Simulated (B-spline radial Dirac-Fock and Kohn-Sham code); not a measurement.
## The K-LL Auger spectrum of Mt⁷¹⁺

System: the Mt⁷¹⁺ ion, configuration [Kr] 4d2 (predicted ground configuration).

The computed values come from a radial B-spline solver: multi-electron Dirac-Fock with separately optimised hole states, Breit and Lamb-shift corrections added in first order. The two-hole levels come from diagonalising the Coulomb interaction among the jj configurations; intensities are independent-particle Coulomb rates. Kinetic energies are from the vacuum level. The model has no electron correlation. Open outer shells are spectators and are not coupled to the holes. The rates lack the Breit term, which in heavy atoms raises K-L1L1 and K-L1L2. Labels follow the leading weight; the literature often keeps the label of the LS limit.

```
kinetic energy (eV)  J  leading jj holes (weight)  leading LS term (weight)  intensity (%)
           100564.7  0                L1L1 (1.00)                ¹S0 (1.00)           20.5
           101613.9  1                L1L2 (1.00)                ³P1 (0.66)           32.4
           101681.3  0                L1L2 (1.00)                ³P0 (1.00)            7.3
           102507.5  0                L2L2 (1.00)                ³P0 (0.66)            2.0
           110824.5  1                L1L3 (1.00)                ¹P1 (0.66)            7.7
           110964.6  2                L1L3 (1.00)                ³P2 (1.00)            3.1
           111870.7  2                L2L3 (1.00)                ¹D2 (0.67)           21.6
           111907.6  1                L2L3 (1.00)                ³P1 (1.00)            0.3
           121064.1  0                L3L3 (1.00)                ¹S0 (0.66)            0.3
           121144.9  2                L3L3 (1.00)                ³P2 (0.67)            4.7
```

The strongest line, by its leading LS label ³P1, lies at 101613.9 eV. The mean weight of the leading component is 1.00 in jj and 0.80 in LS coupling, so jj labels describe these levels better.
